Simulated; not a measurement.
The numbers below are computed, except where a source is named.
Cf45+, 53 electrons, occupied as [Kr] 4d10 4f7.

Code: a radial shooting solver on a logarithmic mesh with Libxc functionals. Model: Dirac Kohn-Sham, PBE, spin-unpolarised, spherical densities, finite nucleus; open shells fill j = l - 1/2 first; Fermi nuclear charge, rms radius 5.84 fm (estimated from 0.836 A^(1/3) + 0.57 fm).

Energy parts (hartree):
total: -31834.4872
kinetic: 40697.2517
electron-nucleus: -79790.0293
Hartree: 7718.5892
exchange-correlation: -460.2988

Orbitals (lengths in bohr, moments of r in powers of bohr; r(90%) holds 90 % of the orbital's charge):
\begin{tabular}{lrrrrrr}
orbital & occ. & eigenvalue (hartree) & <r> & <1/r> & r(90%) & small-component weight \\ \hline
1s1/2 & 2 & -5035.711 & 0.01240 & 137.8 & 0.0231 & 1.48e-01 \\
2s1/2 & 2 & -1020.377 & 0.05115 & 35.38 & 0.0814 & 3.53e-02 \\
2p1/2 & 2 & -989.8667 & 0.04099 & 35.42 & 0.0700 & 3.56e-02 \\
2p3/2 & 4 & -796.2251 & 0.05207 & 24.54 & 0.0847 & 2.92e-02 \\
3s1/2 & 2 & -313.5039 & 0.1331 & 12.83 & 0.197 & 1.23e-02 \\
3p1/2 & 2 & -299.3877 & 0.1245 & 12.75 & 0.189 & 1.23e-02 \\
3p3/2 & 4 & -253.6157 & 0.1439 & 9.869 & 0.215 & 1.05e-02 \\
3d3/2 & 4 & -231.4457 & 0.1236 & 9.760 & 0.192 & 1.03e-02 \\
3d5/2 & 6 & -222.4902 & 0.1292 & 9.220 & 0.199 & 9.89e-03 \\
4s1/2 & 2 & -128.4542 & 0.2791 & 5.726 & 0.398 & 4.94e-03 \\
4p1/2 & 2 & -121.9434 & 0.2750 & 5.635 & 0.397 & 4.86e-03 \\
4p3/2 & 4 & -108.3889 & 0.3076 & 4.655 & 0.441 & 4.20e-03 \\
4d3/2 & 4 & -98.17922 & 0.2975 & 4.513 & 0.436 & 4.02e-03 \\
4d5/2 & 6 & -95.61137 & 0.3063 & 4.326 & 0.448 & 3.87e-03 \\
4f5/2 & 6 & -82.75319 & 0.2808 & 4.130 & 0.421 & 3.55e-03 \\
4f7/2 & 1 & -81.98498 & 0.2848 & 4.061 & 0.426 & 3.49e-03 \\
\end{tabular}

The highest occupied level is 4f7/2 at -2230.9 eV. Summed over all electrons, <r^2> = 2.847 bohr^2, which gives a Langevin (diamagnetic) susceptibility term of -2.25 x 10^-6 cm^3/mol.

Run time: the run behind this took 0.1 s of wall time on one thread (processor not recorded).
